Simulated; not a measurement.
Reactions of C2H5BO2 (`BC(=O)OC`).

Program: an electronic-structure code. Geometries: PBE0-D4/def2-TZVP. ΔE: electronic, gas phase. CCSD(T)/CBS is the MP2 limit (def2-TZVPP, def2-QZVPP) plus CCSD(T) − MP2 in def2-TZVPP, frozen cores. This one scheme is used for every species. Functionals use def2-TZVPP. B3LYP here is the variant with VWN-RPA as its local correlation; programs differ in this. Elements past krypton have def2 core potentials. For In, Sb outer-core shells are correlated without core-valence functions, which leaves a few kJ/mol of doubt a bond. Each species was taken in one conformer, which may not be the lowest. Close contacts that the SMILES don't draw, and that count in the energies: H···B 1.38 Å in `B[SiH2][SbH][CH3]`; O···B 1.68 Å in `BC(N)=O`; O···B 1.72 Å in `BC(=O)C=S`.

| reaction | B2PLYP (kJ/mol) | B3LYP-D4 (kJ/mol) | CCSD(T)/CBS(def2) (kJ/mol) |
| --- | --- | --- | --- |
| `BC(=O)OC` + `FC([SiH3])S` → `C[SiH2]C(F)S` + `BC(=O)O` | -83 | -83 | -87 |
| `BC(=O)OC` + ethane → `BC` + `COC(C)=O` | -30 | -30 | -33 |
| `BC(=O)OC` + `N=CO` → `BOC=N` + `COC=O` | -111 | -108 | -110 |
| `BC(=O)OC` + `COCN` → `BOCN` + `COC(C)=O` | -219 | -215 | -220 |
| `BC(=O)OC` + `C[Si](N)(O)F` → `BN[Si](C)(O)F` + `COC=O` | -135 | -135 | -135 |
| `BC(=O)OC` + `[CH3][SbH][SiH3]` → `B[SiH2][SbH][CH3]` + `COC=O` | -11 | -11 | -24 |
| `BC(=O)OC` + CH₃OH → dimethyl carbonate + BH₃ | -4 | -3 | -3 |
| `BC(=O)OC` + `[CH3][In]([OH])[F]` → `C[O][In]([CH3])[F]` + `BC(=O)O` | 12 | 10 | 13 |
| `BC(=O)OC` + NH₃ → `BC(N)=O` + CH₃OH | 2 | 3 | 3 |
| `BC(=O)OC` + `C=S` → `BC(=O)C=S` + CH₃OH | 77 | 77 | 72 |

Largest T1 diagnostic: 0.019, for `BC(=O)O`.

Wall times of runs on species here (4 to 13 atoms): PBE0-D4/def2-TZVPP single point (25 runs), 0.45 to 3.6 s each on 2 to 4 threads, plus one NVIDIA H100 GPU for one of the runs; PBE0-D4/def2-TZVP vibrational analysis (23 runs), 3.5 s to 3.7 min each on 2 to 4 threads. They ran on various AMD EPYC, Arm Neoverse and Intel Xeon processors (where recorded). Some hosts and some GPUs were shared, so the times are rough. The program was a development build.
